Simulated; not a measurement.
Reactions of `[OH][AlH][CH2][GaH2]`.

Computed with an electronic-structure code on PBE0-D4/def2-TZVP structures; ΔE is electronic, products minus reactants. CBS: MP2 limit from def2 TZ/QZ plus the TZ coupled-cluster correction, frozen cores. This one scheme is used for every species. DFT in def2-TZVPP. B3LYP here is the variant with VWN-RPA as its local correlation; programs differ in this. For Br, Ga, Se outer-core shells are correlated without core-valence functions, which leaves a few kJ/mol of doubt a bond. Scalar relativity is left out up to krypton. One conformer a species, not always the lowest. Close contacts that the SMILES don't draw, and that count in the energies: Ga···O 2.25 Å in `[OH][AlH][CH2][GaH2]`; Ga···O 2.10 Å in `[CH3][Al]([OH])[Se][GaH2]`; Br···Al 2.72 Å in `[OH][AlH][CH2]Br`.

| reaction | CCSD(T)/CBS(def2) (kJ/mol) |
| --- | --- |
| `[OH][AlH][CH2][GaH2]` + `N[SiH3]` → `N[SiH2][GaH2]` + `[CH3][AlH][OH]` | 23 |
| `[OH][AlH][CH2][GaH2]` + H₂O → `O[CH2][GaH2]` + `[OH][AlH2]` | 170 |
| `[OH][AlH][CH2][GaH2]` + NH₃ → `[NH2][AlH][OH]` + `[CH3][GaH2]` | ? |
| `[OH][AlH][CH2][GaH2]` + H₂O → `[OH][AlH][OH]` + `[CH3][GaH2]` | -95 |
| `[OH][AlH][CH2][GaH2]` + H₂S → `[OH][AlH][SH]` + `[CH3][GaH2]` | -73 |
| `[OH][AlH][CH2][GaH2]` → `[OH][GaH][CH2][AlH2]` | ? |
| `[OH][AlH][CH2][GaH2]` + `[CH3][Al]([OH])[SeH]` → `[CH3][Al]([OH])[Se][GaH2]` + `[CH3][AlH][OH]` | -124 |
| `[OH][AlH][CH2][GaH2]` + CH₄ → `[CH3][AlH][CH2][GaH2]` + H₂O | 163 |
| `[OH][AlH][CH2][GaH2]` + H₂ → `[AlH2][CH2][GaH2]` + H₂O | 140 |
| `[OH][AlH][CH2][GaH2]` + `C[SiH2]Br` → `C[SiH2][GaH2]` + `[OH][AlH][CH2]Br` | ? |

Problem. Fill in the missing values. (Best estimate.)

Solution. The program gave: `[OH][AlH][CH2][GaH2]` + NH₃ → `[NH2][AlH][OH]` + `[CH3][GaH2]`: -50.3 kJ/mol; `[OH][AlH][CH2][GaH2]` → `[OH][GaH][CH2][AlH2]`: +87.1 kJ/mol; `[OH][AlH][CH2][GaH2]` + `C[SiH2]Br` → `C[SiH2][GaH2]` + `[OH][AlH][CH2]Br`: +174.5 kJ/mol.

Largest T1 diagnostic: 0.014, for `[OH][GaH][CH2][AlH2]`.

Wall times of runs on species here (2 to 12 atoms): PBE0-D4/def2-TZVPP single point (23 runs), 0.05 to 7 s each on 2 to 4 threads, plus one NVIDIA H100 GPU for one of the runs; PBE0-D4/def2-TZVP vibrational analysis (21 runs), 0.15 s to 3.2 min each on 2 to 4 threads, plus one NVIDIA H100 GPU for 2 of the runs. They ran on various AMD EPYC, Arm Neoverse and Intel Xeon processors (where recorded). Some hosts and some GPUs were shared, and the program was a development build.
